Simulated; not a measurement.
Reactions of CH₇GaN₂O, SMILES `C[O][Ga]([NH2])[NH2]`.

Gas-phase electronic energies from the program, PBE0-D4/def2-TZVP geometries. CBS: MP2 limit from def2 TZ/QZ plus the TZ coupled-cluster correction, frozen cores. This one scheme is used for every species, atoms too. Functionals use def2-TZVPP. No spin–orbit coupling; open shells (•) take unrestricted orbitals. Spin–orbit coupling would lower the free atoms: a little for C, O; clearly for Ga. For Ga outer-core shells are correlated without core-valence functions, so the limit isn't a true one: a few kJ/mol of doubt a bond, and 10 to 20 or more in all where bonds break to atoms. Scalar relativity is left out up to krypton. Each species was taken in one conformer, which may not be the lowest.

| reaction | ωB97M-V (eV) | CCSD/CBS(def2) (eV) | B2PLYP (eV) |
| --- | --- | --- | --- |
| `C[O][Ga]([NH2])[NH2]` + H–F → `C[O][Ga]([NH2])[F]` + NH₃ | -0.62 | -0.52 | -0.66 |
| `C[O][Ga]([NH2])[NH2]` → C• + Ga• + 7 H• + 2 N• + O• | 43.32 | 42.78 | 42.84 |
| `C[O][Ga]([NH2])[NH2]` + HCl → `[NH2][Ga]([NH2])[Cl]` + CH₃OH | -0.80 | -0.77 | -0.77 |
| `C[O][Ga]([NH2])[NH2]` + CH₄ → `C[O][Ga]([CH3])[NH2]` + NH₃ | 0.37 | 0.39 | 0.41 |

Question: Give the CCSD(T)/CBS values in the same order. (Best estimate.)

Answer: Computed: -0.51, 43.48, -0.75, 0.38 eV.

Largest T1 diagnostic: 0.013, for `C[O][Ga]([NH2])[F]`.

Wall times of runs on species here: PBE0-D4/def2-TZVP vibrational analysis (8 runs), 1.2 s to 8.5 min each. They ran on 2 to 4 threads of various AMD EPYC, Arm Neoverse and Intel Xeon processors (where recorded), plus one NVIDIA H100 GPU for one of the runs. Some shared hosts and GPUs; development build.
